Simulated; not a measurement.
Reactions of CH₃AlF₂S, SMILES `C[S][Al]([F])[F]`.

Isolated molecules relaxed with PBE0-D4/def2-TZVP; ΔE leaves out vibrations. CCSD(T)/CBS adds triple-zeta CCSD(T) − MP2 to the extrapolated MP2 energy (def2 sets, frozen cores). This one scheme is used for every species. Double bonds are as drawn, so ΔE can hold a change between cis and trans. Functionals use def2-TZVPP. B3LYP here is the variant with VWN-RPA as its local correlation; programs differ in this. Triplets are unrestricted, without spin–orbit coupling. Elements past krypton have def2 core potentials. For Br, Ga, In, Se outer-core shells are correlated without core-valence functions, which leaves a few kJ/mol of doubt a bond. Scalar relativity is left out up to krypton. Each species was taken in one conformer, which may not be the lowest. Close contacts that the SMILES don't draw, and that count in the energies: Al···F 1.99 Å in `[F][Al]([F])[S][AlH2]`.

```json
{"reaction": "`C[S][Al]([F])[F]` + `[SiH3][O][In]([Cl])[Cl]` → `C[S][Al]([F])[Cl]` + `[F][In]([Cl])[O][SiH3]`", "CCSD(T)/CBS(def2) (kJ/mol)": "83"}
{"reaction": "`C[S][Al]([F])[F]` + `O[SiH2][SeH]` → `[F][Al]([F])[SeH]` + `CS[SiH2]O`", "CCSD(T)/CBS(def2) (kJ/mol)": "-15"}
{"reaction": "`C[S][Al]([F])[F]` + `C[O][GaH][SH]` → `C[O][Ga]([CH3])[SH]` + `[F][Al]([F])[SH]`", "CCSD(T)/CBS(def2) (kJ/mol)": "?"}
{"reaction": "`C[S][Al]([F])[F]` + `CC(C)N` → `CC(C)[NH][Al]([F])[F]` + CH₃SH", "CCSD(T)/CBS(def2) (kJ/mol)": "?"}
{"reaction": "`C[S][Al]([F])[F]` + `C/C=C\\C[SiH3]` → `C[S][Al]([F])[SiH3]` + `C/C=C/CF`", "CCSD(T)/CBS(def2) (kJ/mol)": "251"}
{"reaction": "`C[S][Al]([F])[F]` + `[AlH2][S][SiH3]` → `[F][Al]([F])[S][AlH2]` + `CS[SiH3]`", "CCSD(T)/CBS(def2) (kJ/mol)": "-28"}
{"reaction": "`C[S][Al]([F])[F]` → `[CH2]` (triplet) + `[F][Al]([F])[SH]`", "CCSD(T)/CBS(def2) (kJ/mol)": "416"}
{"reaction": "`C[S][Al]([F])[F]` + `N[SiH]([SiH3])Br` → `[F][Al]([F])[Br]` + `CS[SiH](N)[SiH3]`", "CCSD(T)/CBS(def2) (kJ/mol)": "?"}
{"reaction": "`C[S][Al]([F])[F]` + `FC=C(F)F` → `C[S][AlH][F]` + tetrafluoroethylene", "CCSD(T)/CBS(def2) (kJ/mol)": "276"}
{"reaction": "`C[S][Al]([F])[F]` + silanol → `[F][Al]([F])[O][SiH3]` + CH₃SH", "CCSD(T)/CBS(def2) (kJ/mol)": "-51"}
```

Problem. Fill in the missing values. (Estimate.)

Solution. Computed: `C[S][Al]([F])[F]` + `C[O][GaH][SH]` → `C[O][Ga]([CH3])[SH]` + `[F][Al]([F])[SH]`: -61.3 kJ/mol; `C[S][Al]([F])[F]` + `CC(C)N` → `CC(C)[NH][Al]([F])[F]` + CH₃SH: +14.7 kJ/mol; `C[S][Al]([F])[F]` + `N[SiH]([SiH3])Br` → `[F][Al]([F])[Br]` + `CS[SiH](N)[SiH3]`: -7.4 kJ/mol.

Largest T1 diagnostic: 0.015, for `[F][In]([Cl])[O][SiH3]`.

Wall-clock times of runs on species here (3 to 15 atoms): PBE0-D4/def2-TZVPP single point (28 runs), 0.35 to 18 s each on 2 to 4 threads, plus one NVIDIA H100 GPU for 3 of the runs; PBE0-D4/def2-TZVP relaxation (28 runs), 2.4 s to 4.9 min each on 2 to 4 threads, plus one NVIDIA H100 GPU for 3 of the runs; CCSD(T)/def2-TZVPP single point (28 runs), 1 s to 6.8 min each on 2 to 4 threads, plus one NVIDIA H100 GPU for 4 of the runs; PBE0-D4/def2-TZVP vibrational analysis (24 runs), 1.9 s to 4.4 min each on 2 to 4 threads, plus one NVIDIA H100 GPU for one of the runs. They ran on various AMD EPYC, Arm Neoverse and Intel Xeon processors (where recorded). Some hosts and some GPUs were shared, so the times are rough. The program was a development build.
